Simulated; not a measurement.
Ionisation ladder of radium, from Ra22+ to Ra43+. Each ion is in the ground configuration listed by NIST, and IE = E(next ion) - E(this ion). All-electron calculation, Dirac Kohn-Sham, PBE, spin-unpolarised, spherical densities, point nucleus; open shells are shared between the two j in proportion to 2j + 1. Program: a radial shooting solver on a logarithmic mesh with Libxc functionals.

species           configuration  E (hartree)  IE, Delta-SCF (eV)  -e(HOMO) (eV)   HOMO  <r> HOMO (bohr)  IE, NIST (eV)    kind  error (eV)
Ra22+    [Kr] 4d10 4f14 5s2 5p4  -24866.5349              628.63         596.83  5p3/2            0.763            630  theory        -1.4
Ra23+    [Kr] 4d10 4f14 5s2 5p3  -24843.4333              659.19         626.89  5p3/2            0.757            660  theory        -0.8
Ra24+    [Kr] 4d10 4f14 5s2 5p2  -24819.2086              690.01         657.20  5p3/2            0.750            740  theory       -50.0
Ra25+    [Kr] 4d10 4f14 5s2 5p1  -24793.8513              721.10         687.78  5p3/2            0.744            770  theory       -48.9
Ra26+        [Kr] 4d10 4f14 5s2  -24767.3512              849.00         832.05  5s1/2            0.670            860  theory       -11.0
Ra27+        [Kr] 4d10 4f14 5s1  -24736.1512              883.09         865.99  5s1/2            0.665            900  theory       -16.9
Ra28+            [Kr] 4d10 4f14  -24703.6983              1026.6         994.17  4f7/2            0.371            970  theory       +56.6
Ra29+            [Kr] 4d10 4f13  -24665.9705              1084.6         1051.4  4f7/2            0.367           1040  theory       +44.6
Ra30+            [Kr] 4d10 4f12  -24626.1132              1143.7         1109.8  4f7/2            0.362           1110  theory       +33.7
Ra31+            [Kr] 4d10 4f11  -24584.0847              1203.9         1169.4  4f7/2            0.358           1180  theory       +23.9
Ra32+            [Kr] 4d10 4f10  -24539.8437              1265.2         1230.0  4f7/2            0.354           1250  theory       +15.2
Ra33+             [Kr] 4d10 4f9  -24493.3494              1327.6         1291.8  4f7/2            0.350           1320  theory        +7.6
Ra34+             [Kr] 4d10 4f8  -24444.5617              1391.1         1354.6  4f7/2            0.346           1390  theory        +1.1
Ra35+             [Kr] 4d10 4f7  -24393.4406              1455.6         1418.5  4f7/2            0.342           1460  theory        -4.4
Ra36+             [Kr] 4d10 4f6  -24339.9468              1521.3         1483.5  4f7/2            0.338           1530  theory        -8.7
Ra37+             [Kr] 4d10 4f5  -24284.0412              1587.9         1549.5  4f7/2            0.335           1610  theory       -22.1
Ra38+             [Kr] 4d10 4f4  -24225.6854              1655.7         1616.6  4f7/2            0.331           1680  theory       -24.3
Ra39+             [Kr] 4d10 4f3  -24164.8411              1724.4         1684.7  4f7/2            0.328           1750  theory       -25.6
Ra40+             [Kr] 4d10 4f2  -24101.4704              1794.2         1753.8  4f7/2            0.324           1820  theory       -25.8
Ra41+             [Kr] 4d10 4f1  -24035.5362              1864.9         1824.0  4f7/2            0.321           1880  theory       -15.1
Ra42+                 [Kr] 4d10  -23967.0012              2226.7         2175.8  4d5/2            0.343           2208  theory       +18.7
Ra43+                  [Kr] 4d9  -23885.1706              2293.8         2242.4  4d5/2            0.341           2271  theory       +22.8

Reference values: NIST Atomic Spectra Database (exp. = measured, semi-emp. = semi-empirical, theory = theoretical value adopted there). The ionisation energy per charge of the ion left behind rises most, in proportion, at Ra42+ ([Kr] 4d10), from 44.403 to 51.784 eV. Spin polarisation and multiplet splitting are left out, so open shells lie too high by an amount that depends on their filling. Sharing an open shell by 2j + 1 raises it above the true ground level by a part of the spin-orbit splitting, which enters the differences from NIST.

Beside tabulated values, note that spin-unpolarised runs miss the spin-polarisation part of the exchange energy of open shells.

Run times: 23 timed runs behind this took 0.12 to 0.17 s of wall time each (median 0.15 s), on one thread (processor not recorded).
